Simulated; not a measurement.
Spin states of CSi ([Si]=[C]). Each multiplicity (3, 5) was relaxed separately from this start (or a copy with other small noise):

```xyz
2

Si     0.8468    -0.0268    -0.0201
C     -0.8468     0.0268     0.0201
```

Charge 0. Energies are electronic, without zero-point terms. Runs at multiplicity 1 are not shown (unconverged, doubtful or too high), so this orders the listed states alone. The multiplicity alone is fixed; the spatial state is the one that the search reached.

Results with frozen-core CCSD(T)/6-31G (unrestricted):

| state | ΔE (kcal/mol) | <S²> of the reference | point group | bonding | Hessian |
|---|---|---|---|---|---|
| triplet | 0.0 | 2.64 | C∞v | same bonds | minimum |
| quintet | 35.7 | 6.00 | C∞v | same bonds | minimum |

- triplet: Distances (Å): Si1–C2 1.804.
- quintet: Bonds (Å): Si1–C2 2.045.

triplet: <S²> of the reference determinant is 2.64 against 2.00 for a pure state, so the energy is that of a mixture of spin states.
triplet: The T1 diagnostic is 0.101, a warning sign for a single-reference method.
quintet: The T1 diagnostic is 0.046, a warning sign for a single-reference method.
